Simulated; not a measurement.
Np XVI, configuration [Xe] 4f14 5d10.

Method: non-relativistic Kohn-Sham, LDA (Slater exchange, Perdew-Wang correlation), spin-unpolarised, spherical densities, point nucleus; relativity is left out, which matters for an element this heavy; computed with a radial shooting solver on a logarithmic mesh with Libxc functionals.

Energy parts (eV):
total: -714741.00
kinetic: 714558.75
electron-nucleus: -1675528.28
Hartree: 257743.24
exchange-correlation: -11514.72

Orbitals (lengths in bohr, moments of r in powers of bohr; <r^-3> diverges for s and p1/2):
| orbital | occ. | eigenvalue (eV) | <r^-3> | <r^2> | <r^4> | <1/r> |
|---|---|---|---|---|---|---|
| 1s | 2 | -102934.6 | - | 0.0003534 | 3.143e-07 | 92.40 |
| 2s | 2 | -18104.10 | - | 0.005422 | 0.00004909 | 21.92 |
| 2p | 6 | -17534.28 | 29090 | 0.003978 | 0.00003039 | 21.97 |
| 3s | 2 | -4768.739 | - | 0.03262 | 0.001574 | 8.638 |
| 3p | 6 | -4488.629 | 6600 | 0.02973 | 0.001363 | 8.606 |
| 3d | 10 | -3963.609 | 1202 | 0.02247 | 0.0008677 | 8.559 |
| 4s | 2 | -1395.839 | - | 0.1460 | 0.03018 | 3.921 |
| 4p | 6 | -1266.091 | 1715 | 0.1463 | 0.03093 | 3.848 |
| 4d | 10 | -1023.660 | 287.5 | 0.1446 | 0.03189 | 3.701 |
| 4f | 14 | -687.5841 | 74.48 | 0.1349 | 0.03179 | 3.472 |
| 5s | 2 | -493.3482 | - | 0.5921 | 0.4830 | 1.863 |
| 5p | 6 | -441.6564 | 437.8 | 0.6366 | 0.5648 | 1.784 |
| 5d | 10 | -349.9212 | 64.26 | 0.7512 | 0.8082 | 1.615 |
| 6s | 0 | -239.5266 | - | 2.010 | 5.375 | 0.9894 |
| 6p | 0 | -218.7442 | 141.9 | 2.214 | 6.552 | 0.9426 |

The highest occupied level is 5d at -349.92 eV. The electron density at the nucleus is 5.799e+05 e/bohr^3. Summed over all electrons, <r^2> = 17.52 bohr^2, which gives a Langevin (diamagnetic) susceptibility term of -13.9 x 10^-6 cm^3/mol. For comparison, the ionisation energy in NIST's Atomic Spectra Database is 355 eV (theoretical). In exact Kohn-Sham theory the highest level is minus the ionisation energy; the functional's error, spin-orbit coupling or QED terms that a run lacks, the filling of open shells and the uncertainty of a tabulated value can all part the two. The density falls to 0.001 e/bohr^3 at r = 1.96 bohr. Virial ratio -V/T = 2.00026.

Run time: the run behind this took 0.11 s of wall time on one thread (processor not recorded).
